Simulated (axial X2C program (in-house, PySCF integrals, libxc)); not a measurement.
**Low determinants of Th**

Calculated with an axial X2C code built on PySCF integrals, basis dyall-v3z (cores contracted in-house), spin-free (one-electron X2C) and two-component (2c, atomic mean-field Coulomb and Gaunt terms). Energies in eV from the lowest row of each column (rows without correlated energies are left out; n/a marks j-coupled starts, which PBE0 does not hold); electrons by l are Mulliken totals of the Hartree–Fock solution, and PBE0 can relax to another configuration under the same block occupation. Coupled cluster uses truncated natural virtuals with an MP2 remainder. Frozen shells in the correlated columns: 5 s, 4 p, 3 d, 1 f.

Spin-free determinants:

| electrons by l | M_S, M_L | HF | MP2 | PBE0 |
| --- | --- | --- | --- | --- |
| s14 p30 d32 f14 | 1, 2 | 0.01 | 0.00 | 0.09 |
| s13.9 p30 d32.1 f14 | 1, 3 | 0.02 | 0.00 | 0.16 |
| s13.9 p30 d32.1 f14 | 1, 0 | 0.02 | 0.11 | 0.00 |
| s13.9 p30 d32.1 f14 | 1, 1 | 0.40 | 0.17 | 0.28 |
| s13.9 p30 d32.1 f14 | 1, 1 | 0.33 | 0.22 | 0.24 |
| s13.5 p30 d32.5 f14 | 1, 0 | 0.00 | 0.26 | 0.02 |
| s13.7 p30 d32.3 f14 | 0, 1 | 0.33 | 0.34 | 0.32 |
| s13.7 p30 d32.3 f14 | 0, 3 | 0.33 | 0.37 | 0.32 |

Two-component determinants:

```json
{"electrons by l": "s13.9 p30 d32.1 f14", "2M_J": "4", "HF": "0.03", "MP2": "0.00", "PBE0": "0.00"}
{"electrons by l": "s14 p30 d32 f14", "2M_J": "2", "HF": "0.07", "MP2": "0.08", "PBE0": "n/a"}
{"electrons by l": "s13.6 p30 d32.4 f14", "2M_J": "2", "HF": "0.00", "MP2": "0.26", "PBE0": "0.26"}
{"electrons by l": "s14 p30 d32 f14", "2M_J": "0", "HF": "0.84", "MP2": "0.30", "PBE0": "0.48"}
{"electrons by l": "s14 p30 d32 f14", "2M_J": "0", "HF": "0.88", "MP2": "0.32", "PBE0": "0.51"}
{"electrons by l": "s13.5 p30 d32.5 f14", "2M_J": "2", "HF": "0.14", "MP2": "0.51", "PBE0": "0.17"}
{"electrons by l": "s13.9 p30 d32.1 f14", "2M_J": "6", "HF": "0.34", "MP2": "0.51", "PBE0": "0.42"}
{"electrons by l": "s13.9 p30 d32.1 f14", "2M_J": "4", "HF": "0.55", "MP2": "0.55", "PBE0": "0.46"}
```

Tabulated ground level (NIST Atomic Spectra Database): J = 2; in such heavy atoms levels mix terms and configurations.

Single determinants need not be terms or J levels, so several rows can belong to one term; PBE0 has no current term and treats spin collinearly, and Hartree–Fock breaks spherical symmetry, which spreads rows that should be degenerate. The search is wide but not exhaustive and can miss a configuration; gaps between s and d configurations can be off by some tenths of an eV with this basis and core.

The run took 5.3 min on 1 thread of Arm Neoverse V2 (shared host).
